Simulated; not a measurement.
Computed with an electronic-structure code on PBE0-D4/def2-TZVP structures; ΔE is electronic, products minus reactants. CBS: MP2 limit from def2 TZ/QZ plus the TZ coupled-cluster correction, frozen cores. Functionals use def2-TZVPP. Elements past krypton have def2 core potentials. For Sn outer-core shells are correlated without core-valence functions, which leaves a few kJ/mol of doubt a bond. One conformer a species, not always the lowest.

Reaction (substitution at a C–O bond): `C[O][Sn][OH]` + `COCCO` → `COCCOC` + `[OH][Sn][OH]`

`C[O][Sn][OH]`:

Z-matrix (Å, degrees):
```
C
O 1 1.399
H 1 1.099 2 112.4
H 1 1.095 2 109.2 3 119.0
H 1 1.099 2 112.4 3 -121.9
Sn 2 1.982 1 127.1 3 60.9
O 6 1.980 2 98.4 1 0.0
H 7 0.961 6 117.1 2 -0.0
```

`COCCO`:

Cartesian coordinates in Å:
```
C 1.272 1.021 1.087
O 0.307 0.056 0.773
C -0.317 0.287 -0.467
C -1.225 -0.885 -0.739
O -0.507 -2.093 -0.813
H 1.705 0.755 2.051
H 0.827 2.023 1.161
H 2.070 1.052 0.333
H 0.440 0.367 -1.261
H -0.894 1.224 -0.444
H -1.725 -0.746 -1.700
H -1.997 -0.930 0.042
H 0.042 -2.132 -0.023
```

`COCCOC`:

Z-matrix (Å, degrees):
```
C
O 1 1.407
H 1 1.099 2 111.0
H 1 1.091 2 106.9 3 118.5
H 1 1.094 2 112.2 3 -121.4
C 2 1.402 1 114.7 3 54.8
C 6 1.510 2 114.5 1 83.2
H 6 1.094 2 106.3 1 -157.9
H 6 1.100 2 110.8 1 -40.9
O 7 1.405 6 110.5 2 -74.8
H 7 1.103 6 108.8 2 164.2
H 7 1.101 6 109.3 2 46.9
C 10 1.400 7 112.4 6 178.7
H 13 1.090 10 107.7 7 179.7
H 13 1.099 10 111.5 7 60.3
H 13 1.099 10 111.6 7 -60.8
```

`[OH][Sn][OH]`:

Cartesian coordinates in Å:
```
O 0.464 0.780 0.755
Sn 0.514 -1.119 0.169
O -0.869 -0.804 -1.193
H 1.056 1.031 1.468
H -1.165 0.113 -1.199
```

```
             level  ΔE (kJ/mol)
           PBE0-D4         -7.0
SCS-MP2/def2-QZVPP         -8.2
     MP2/CBS(def2)         -8.6
    CCSD/CBS(def2)         -7.9
```

Question: What does CCSD(T)/CBS give? (An estimate is asked.)

Answer: the program gave: -8.0 kJ/mol. The listed levels differ from it by 1.0, -0.2, -0.6, 0.1 kJ/mol.

Largest T1 diagnostic among the species: 0.018.

CCSD(T)/CBS has its own doubt, a few kJ/mol and more with outer-core shells, so smaller differences from it don't rank the levels.

Wall times of runs on species here (5 to 16 atoms): PBE0-D4/def2-TZVPP single point (4 runs), 1.4 to 4.1 s each on 2 threads, plus one NVIDIA H100 GPU for one of the runs; CCSD(T)/def2-TZVPP single point (4 runs), 8.5 to 16 s each on 2 threads, plus one NVIDIA H100 GPU for 3 of the runs; PBE0-D4/def2-TZVP relaxation (4 runs), 9.5 to 95 s each on 2 threads, plus one NVIDIA H100 GPU for 2 of the runs; PBE0-D4/def2-TZVP vibrational analysis (3 runs), 38 s to 2.2 min each on 2 threads, plus one NVIDIA H100 GPU for one of the runs. The processor was AMD EPYC 7R13 (where recorded). Some hosts and some GPUs were shared with other jobs. The program was a development build.
